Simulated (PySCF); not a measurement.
# Structure from NMR data

An unknown has the formula C6H7N3. Its calculated NMR data are:

$^{1}$H NMR (500 MHz, computed): δ 4.17 (s, 3H), 3.01 (s, 1H), 2.55 (s, 3H).

$^{13}$C{$^{1}$H} NMR (computed): δ 155.3 (C), 133.9 (C), 92.9 (CH), 79.1 (C), 41.4 (CH3), 13.1 (CH3).

Theoretical values (PySCF 2.14): coordinates at the GFN2-xTB level, PBE0/pcSseg-1 with gauge-including orbitals. One averaged value for each set of equivalent atoms, no solvent model, a single conformation, non-relativistic Hamiltonian.

δ = σ(ref) − σ, references computed at the same level: TMS for $^{1}$H, $^{13}$C.

Q: Which candidate is it?
A. C#CCn1nncc1C
B. C=Cc1nncnc1C
C. C#Cc1nn(C)nc1C
D. C#Cc1nc(C)n(C)n1
E. C#Cc1nnn(C)c1C
F. C=Cc1nncn1C=C

A: C. 

- Rings plus π bonds: 5 (1 ring in the answer).
- 6 carbon signals for 6 carbons: no two carbons are equivalent.
- Carbon types of the structure: 3 × C, 1 × CH, 2 × CH3, which accounts for all hydrogens.
- δC 155.3, 133.9: substituted aromatic carbon next to a ring nitrogen.
- δC 92.9: terminal alkyne carbon; the triple bond shields along its axis, which puts it between sp3 and sp2 carbons.
- δC 79.1: alkyne carbon; sp carbons lie upfield of alkene carbons because the cylindrical π system leaves one tensor component strongly shielded.
- δC 13.1: methyl carbon on an aromatic ring; saturated and bonded to C and H only.
- δH 2.55: hydrogen on a methyl carbon on an aromatic ring; benzylic-type position, deshielded by the ring.

The others: C#Cc1nnn(C)c1C has carbons computed at 145.3, 133.6, 91.2, 79.5, 34.8, 10.5; C=Cc1nncn1C=C would give 7 signals for carbon-bound and other non-exchanging H, not 3; C#CCn1nncc1C would give 4 signals for carbon-bound and other non-exchanging H, not 3; C#Cc1nc(C)n(C)n1 has carbons computed at 155.8, 149.0, 85.5, 81.0, 36.0, 13.9; C=Cc1nncnc1C would give 5 signals for carbon-bound and other non-exchanging H, not 3.

Shifts are as computed. Against solution values, carbons near 30 ppm lie about +3 ppm off and those near 130 ppm about +5 ppm. Of 1211 compounds with measured shifts, 218 miss one by over three times the rms of a fit or turn the order of signals round; such compounds aren't used in these exercises. Multiplicities follow the n + 1 count of equivalent neighbours, as no J values were calculated; m marks all less simple cases, F and P coupling included.

Cost: 6 timed runs behind this (PBE0/pcSseg-1 NMR shielding; inputs of 16 atoms) needed 69 s to 1.8 min of wall time each (median 82 s), on one thread (processor not recorded).
